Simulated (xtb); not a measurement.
Cl$_{5}$W, doublet, from a rough starting geometry (GFN-xTB shapes and energies of metal compounds can be far from the true ones).

Here is a job for xtb.
```
$ xtb mol.xyz --gfn 2 --uhf 1 --opt vtight --json

# file mol.xyz
6

W     -0.00630767    -0.00306371     0.03443414
Cl     1.82615820    -0.41328863    -1.19589518
Cl     0.95657164    -1.00242489     1.89245092
Cl    -0.96872902     0.95952262    -1.90792027
Cl    -1.59667329    -1.50433509     0.03015619
Cl    -0.18739887     1.93602242     1.15145461
```

**Question.** What is the computed total energy at the end of the optimisation (GFN2-xTB (xtb))?

**Answer.** -25.4362 Eh

**Question.** Give the dipole moment at the level GFN2-xTB.

**Answer.** 0.00 D
